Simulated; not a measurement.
All-electron atom: Pa77+ in [Ne] 3s2 3p1 7s1 (not the ground configuration). Method: Dirac Kohn-Sham, PBEsol, spin-unpolarised, spherical densities, point nucleus; open shells fill j = l - 1/2 first; computed with a radial shooting solver on a logarithmic mesh with Libxc functionals.

Radial electron density D(r) = 4 pi r^2 rho(r):

```
   r/bohr * D(r) (the largest magnitude, 149, reaches the edge; | marks zero)
 0.001845 |                *
 0.002114 |                   *
 0.002403 |                      *
 0.002753 |                          *
 0.003154 |                             *
 0.003613 |                                 *
 0.004107 |                                     *
 0.004705 |                                        *
  0.00539 |                                            *
 0.006176 |                                               *
 0.007019 |                                                 *
 0.008042 |                                                  *
 0.009213 |                                                  *
  0.01056 |                                                 *
  0.01209 |                                               *
  0.01374 |                                             *
  0.01575 |                                          *
  0.01804 |                                         *
  0.02067 |                                        *
  0.02349 |                                         *
  0.02691 |                                            *
  0.03083 |                                                *
  0.03533 |                                                    *
  0.04015 |                                                      *
    0.046 |                                                     *
   0.0527 |                                                *
  0.06038 |                                        *
  0.06862 |                               *
  0.07862 |                       *
  0.09007 |                 *
   0.1032 |              *
   0.1173 |            *
   0.1344 |          *
    0.154 |        *
   0.1764 |     *
   0.2021 |  *
   0.2297 | *
   0.2631 *
   0.3015 *
   0.3454 *
   0.3925 *
   0.4497 *
   0.5152 *
   0.5903 *
   0.6709 *
   0.7686 *
   0.8806 |*
    1.009 |*
    1.147 *
    1.314 *
    1.505 *
    1.724 *
```

D(r) has 5 maxima, at r = 0.00871, 0.0411, 0.340, 0.563, 0.946 bohr, and minima at 0.0199, 0.299, 0.443, 0.710 bohr, inside which lie 2.17, 13.05, 13.12, 13.26 electrons.

Time and hardware: the calculation behind this took 0.09 s of wall time on one thread of Arm Neoverse N1. The host was shared, so the time is rough.
